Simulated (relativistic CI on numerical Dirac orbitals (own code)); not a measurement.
What each ingredient does to the levels of Cm²⁰⁺

Base calculation: Dirac-Coulomb-Breit CI, separate exchange-only KLI orbitals for each configuration, a model potential for QED, unscaled Slater integrals.

Configurations in the expansion (outside the closed core [Kr] 4d10): 4f¹⁴5s²5p⁶5d⁸, 4f¹⁴5s²5p⁶5d⁷5f, 4f¹⁴5s²5p⁵5d⁹, 4f¹⁴5s²5p⁶5d⁷6s, 4f¹⁴5s²5p⁶5d⁷5g, 4f¹⁴5s5p⁶5d⁹, 4f¹⁴5s²5p⁶5d⁷6p, 4f¹⁴5s²5p⁵5d⁸5f, 4f¹⁴5s²5p⁶5d⁶5f6s, 4f¹⁴5s²5p⁶5d⁶6s6p, 4f¹⁴5s²5p⁶5d⁷6d, 4f¹⁴5s²5p⁵5d⁸5g, 4f¹⁴5p⁶5d¹⁰, 4f¹⁴5s5p⁶5d⁸5f, 4f¹⁴5s²5p⁵5d⁸6s, 4f¹⁴5s²5p⁶5d⁷6f, 4f¹⁴5s²5p⁶5d⁷7p, 4f¹⁴5s²5p⁶5d⁶5g6p, 4f¹⁴5s²5p⁶5d⁷8p, 4f¹³5s²5p⁶5d⁹, 4f¹⁴5s²5p⁶5d⁶6s², 4f¹⁴5s²5p⁶5d⁵5f6s², 4f¹⁴5s²5p⁶5d⁵5g6s², 4f¹⁴5s²5p⁶5d⁵6s²6p, 4f¹⁴5p⁶5d⁹6s, 4f¹⁴5p⁵5d¹⁰6s. Double excitations out of closed p, d and f shells are left out; levels of such configurations are missing from the list, as are those of other unlisted configurations, and high levels can miss mixing partners. These lack a partner that the ground configuration has and come out too high: 4f¹⁴5s²5p⁵5d⁸5f, 4f¹⁴5s²5p⁵5d⁸5g.

The lowest level and the first level of each name with at least 55 % of one term (blank where a level has no safe partner in the second run):

```
               Level  Base (cm⁻¹)  Shift (cm⁻¹)
   4f¹⁴5s²5p⁶5d⁸ ³F4            0             0
   4f¹⁴5s²5p⁶5d⁸ ³P0        58072         -2625
   4f¹⁴5s²5p⁶5d⁸ ³F3        98802         -1383
   4f¹⁴5s²5p⁶5d⁸ ³P1       124254          +113
   4f¹⁴5s²5p⁶5d⁸ ¹G4       127843          +755
   4f¹⁴5s²5p⁶5d⁸ ³F2       212351         -2296
   4f¹⁴5s²5p⁶5d⁸ ¹S0       264740         -4491
 4f¹⁴5s²5p⁶5d⁷6s ⁵F5       939787              
  4f¹⁴5s²5p⁵5d⁹ ³F°4       997311         -9658
 4f¹⁴5s²5p⁶5d⁷6s ⁵F4      1038426              
4f¹⁴5s²5p⁶5d⁷5f ⁵I°8      1059687        -13594
 4f¹⁴5s²5p⁶5d⁷6s ³H6      1072955              
 4f¹⁴5s²5p⁶5d⁷6s ³P0      1077019              
 4f¹⁴5s²5p⁶5d⁷6s ¹H5      1081367              
 4f¹⁴5s²5p⁶5d⁷6s ³F2      1097450
```

At this charge energies of transitions that change n are usually good to better than 1 %, and those within a shell (Δn = 0) to a few per cent. Terms inside the open d or f shell come out 10 to 20 % too wide with unscaled integrals.

Task: One thing was changed in a second run, which moved the levels as shown. Which?
A. QED terms removed
B. only the first 3 configurations
C. Breit term removed
D. one mean potential for all configurations

Result: B. Only the first 3 configurations. With fewer configurations the levels that remain lose their mixing partners.

LS names give the leading component of a level, which can be under half, so a name can repeat, a term be missing and a line seem to break the LS rules.

Cost: of two timed runs behind this, the shorter took 0.4 s of wall time and the longer 13 s, on one thread of Arm Neoverse V2. The hosts were shared with other jobs, which can slow a run.
